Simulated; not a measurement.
Reactions of `C[Si](N)(N)S`.

Calculated with an electronic-structure code (gas phase, PBE0-D4/def2-TZVP geometries, no zero-point term in ΔE). CBS: MP2 limit from def2 TZ/QZ plus the TZ coupled-cluster correction, frozen cores. This one scheme is used for every species. Triplets are unrestricted, without spin–orbit coupling. For Ge outer-core shells are correlated without core-valence functions, which leaves a few kJ/mol of doubt a bond. Scalar relativity is left out up to krypton. Each species was taken in one conformer, which may not be the lowest.

**Question.** Order these by ΔE at CCSD(T)/CBS, lowest first. (Estimate.)
A. `C[Si](N)(N)S` + H₂ → `N[SiH](N)S` + CH₄
B. `C[Si](N)(N)S` + CH₄ → `C[Si](C)(N)S` + NH₃
C. `C[Si](N)(N)S` → `[CH2]` (triplet) + `N[SiH](N)S`
D. `C[Si](N)(N)S` + `C[S][Ge][OH]` → `C[O][Ge][S]C` + `N[SiH](N)S`
E. `C[Si](N)(N)S` → `C[Si]N` + `NS`
F. `C[Si](N)(N)S` + NH₃ → `C[Si](N)(N)N` + H₂S
G. `C[Si](N)(N)S` + `F[SiH](F)Cl` → `C[SiH](N)N` + `F[Si](F)(S)Cl`
H. `C[Si](N)(N)S` + H₂ → `C[SiH](N)N` + H₂S

**Answer.** A (-0.20 eV), F (+0.07 eV), G (+0.21 eV), H (+0.58 eV), B (+0.69 eV), D (+1.10 eV), E (+4.19 eV), C (+5.01 eV).

Largest T1 diagnostic: 0.015, for `C[O][Ge][S]C`.

Wall times of runs on species here: PBE0-D4/def2-TZVP vibrational analysis (14 runs), 0.15 s to 4.3 min each. They ran on 2 to 4 threads of various AMD EPYC, Arm Neoverse and Intel Xeon processors (where recorded). Some shared hosts; development build.
